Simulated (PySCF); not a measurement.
Isomers of C8H6O. Level of theory: PySCF 2.14.0, PBE0-D3(BJ)/def2-SVP geometry optimisation, gas phase. Energies are electronic, without zero-point or thermal terms, for one conformer each. No frequencies were run at this level. Point groups hold within 0.08 Å.

Question: Rank from lowest to highest electronic energy at this level (kcal/mol).
A. benzofuran (`c1ccc2occc2c1`)
B. `[CH:1]#[C:2]/[CH:3]=[CH:4]\[c:5]1[cH:6][cH:7][cH:8][o:9]1` with C3–C4–C5–C6 -1°
C. `[CH:1]#[C:2][CH:3]=[C:4]=[C:5]([C:6]#[CH:7])[O:8][CH3:9]` with C4–C5–O8–C9 -2°

Answer: A (0.0), B (68.9), C (151.3).

As drawn, the lowest has an aromatic ring, which the highest lacks; the highest has a C≡C bond, cumulated double bonds and a C=C bond outside aromatic rings, which the lowest lacks.

```
         SMILES      E (Eh)  E rel (kcal/mol)  dipole (D)  point group      A, B, C (MHz)
  c1ccc2occc2c1  -382.97314               0.0        0.69           Cs   3932, 1666, 1170
C#C/C=C\c1ccco1  -382.86341              68.9        0.91           Cs  4033, 1091, 858.5
C#CC=C=C(C#C)OC  -382.73201             151.3        1.04           C1  2257, 1005, 752.1
```

Run times: 3 timed runs behind this (PBE0-D3(BJ)/def2-SVP geometry optimisation; inputs of 15 atoms) took 51 to 55 s of wall time each, on one thread of AMD EPYC 9R45 or Intel Xeon Platinum 8488C (where recorded). Some hosts were shared with other jobs, which can slow a run.
